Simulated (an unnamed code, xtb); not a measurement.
C2H6ClGaS: which of two structures lies lower

Structure I: a singlet given by its coordinates. Structure II: `[CH3][Ga]([SH])[CH2]Cl`, a singlet. Both are isolated molecules in the gas phase, relaxed with PBE-D3(BJ)/def2-SVP; the shapes shown needn't be the lowest conformers.

I (Å):

```tsv
atom	x (Å)	y (Å)	z (Å)
C	-0.3933	-1.0712	0.2581
C	2.0843	0.3960	2.4070
Cl	-1.1897	1.3720	2.7141
Ga	0.2914	0.1667	1.6184
S	1.7849	-0.7855	3.8089
H	-0.7082	-0.4948	-0.6349
H	-1.2791	-1.6037	0.6547
H	0.3777	-1.8065	-0.0418
H	2.8929	-0.0586	1.8033
H	2.3994	1.3905	2.7720
H	0.8215	-0.0348	4.4207
```

Close contacts (Å): C1–Ga4 1.96, C2–Ga4 1.97, C2–S5 1.86, Cl3–Ga4 2.20, Ga4–S5 2.82, C1–H6 1.11, C1–H7 1.11, C1–H8 1.11, C2–H9 1.11, C2–H10 1.11, S5–H11 1.37.

II (Å):

```xyz
11

C    -0.5060    0.9668    1.0551
C    -0.2982    0.5591   -2.4086
Cl   -1.8398   -0.4238   -2.3918
Ga   -0.5779    1.6748   -0.7824
S    -1.1500    3.7818   -1.2321
H     0.5444    0.9609    1.4119
H    -0.8812   -0.0756    1.0651
H    -1.1092    1.5779    1.7534
H    -1.3876    4.1066    0.0697
H     0.5481   -0.1522   -2.3670
H    -0.2688    1.1165   -3.3630
```

**Question.** Estimate which is lower in electronic energy at CCSD(T)/def2-SVP + ΔMP2/def2-TZVPP, and by roughly how much.

**Answer.** The CCSD(T)/def2-SVP + ΔMP2/def2-TZVPP calculation puts structure I lower, by 0.574 eV.

The same difference at several levels:

```json
{"level": "PBE-D3(BJ)/def2-SVP", "geometry": "PBE-D3(BJ)/def2-SVP", "E(II) − E(I) (eV)": "+0.603", "departure from the last row (eV)": "+0.029", "job, with rough time for the two": "optimisation, 60 s"}
{"level": "HF/def2-SVP", "geometry": "PBE-D3(BJ)/def2-SVP", "E(II) − E(I) (eV)": "+0.609", "departure from the last row (eV)": "+0.036", "job, with rough time for the two": "part of the CCSD(T) run"}
{"level": "MP2/def2-SVP", "geometry": "PBE-D3(BJ)/def2-SVP", "E(II) − E(I) (eV)": "+0.650", "departure from the last row (eV)": "+0.076", "job, with rough time for the two": "part of the CCSD(T) run"}
{"level": "CCSD(T)/def2-SVP", "geometry": "PBE-D3(BJ)/def2-SVP", "E(II) − E(I) (eV)": "+0.612", "departure from the last row (eV)": "+0.039", "job, with rough time for the two": "single point"}
{"level": "CCSD(T)/def2-SVP + ΔMP2/def2-TZVPP", "geometry": "PBE-D3(BJ)/def2-SVP", "E(II) − E(I) (eV)": "+0.574", "departure from the last row (eV)": "", "job, with rough time for the two": "single point, 77 s"}
```

None of the levels shown reverses the order. The largest departure from CCSD(T)/def2-SVP + ΔMP2/def2-TZVPP is that of MP2/def2-SVP, 0.076 eV. Levels run at GFN2-xTB geometries aren't shown. The last row adds to CCSD(T) the change of the MP2 difference between the two basis sets, here −0.039 eV.

With thermal terms from frequencies at re-optimised GFN2-xTB minima (ideal gas, soft modes damped towards free rotors, one conformer each, 298.15 K, 1 atm): the zero-point term adds −0.018 eV; ΔH is +0.561 and ΔG +0.555 eV.

The correlated steps freeze 21 core orbitals; the filled d shell of Ga is correlated, in a basis made for valence electrons. Codes used: unnamed code, xtb 6.7.1; the last row on 2 threads of Arm Neoverse V2 on a shared host.
